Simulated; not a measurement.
# Strength of the C–O bond: C2H8GeO → GeH2(CH3)O + CH3

Species: C2H8GeO `C[O][GeH2][CH3]`, singlet; GeH2(CH3)O, doublet; CH3 (methyl radical) `[CH3]`, doublet. 

Shapes, held fixed at every level: PBE0-D4/def2-TZVP. Flexible molecules stand in one conformer, not always the lowest. Programs: an electronic-structure code. The zero-point and thermal change to 298 K, harmonic and unscaled (PBE0-D4/def2-TZVP), is -22.3 kJ/mol.

(1) Estimate ΔH(298 K) of this reaction.

Answers

(1) The highest level, CCSD(T)/def2-TZVPP, gives ΔH(298 K) = +377.0 kJ/mol; the levels span +345.0 to +414.6. The column of differences is taken from that level and isn't an error. No measured value is set beside it here. Open shells run unrestricted unless RO is named. Relativity is left out for Ge unless named. Correlated rows may include outer-core shells of Ge, which these sets cover unevenly. Core time is wall time times threads, on shared x86 and Arm servers, and rough.

```
                level                    kind  ΔH(298 K) (kJ/mol)  less CCSD(T)/def2-TZVPP core time (sum over the molecules)
    PBE-D4/def2-TZVPP                     GGA              +379.2                     +2.2                               46 s
r2SCAN0-D4/def2-TZVPP           global hybrid              +345.0                    -32.0                               83 s
   wB97M-V/def2-TZVPP  range-separated hybrid              +383.1                     +6.1                            3.6 min
   wB97X-V/def2-TZVPP  range-separated hybrid              +382.7                     +5.7                            2.1 min
         MP2/def2-SVP     perturbation theory              +405.1                    +28.1                                  –
       MP2/def2-TZVPP     perturbation theory              +414.6                    +37.6                                  –
   CCSD(T)/def2-TZVPP   coupled cluster or CI              +377.0                      0.0                             24 min
```

Cost: 21 timed runs behind this (inputs of 4 to 12 atoms) took 0.4 s to 2 min of wall time each (median 4.4 s), on 2 to 4 threads of AMD EPYC 7R13 or Intel Xeon 6975P-C (where recorded), plus one NVIDIA H100 GPU for one of the runs. Of these: PBE-D4/def2-TZVPP single point (3 runs), 0.45 to 15 s each on 2 to 4 threads; PBE0-D4/def2-TZVP vibrational analysis (3 runs), 3.1 s to 2 min each on 2 to 4 threads. The times give a sense of scale, and aren't a controlled comparison. Some hosts and some GPUs were shared, so the times are rough. The program was a development build.
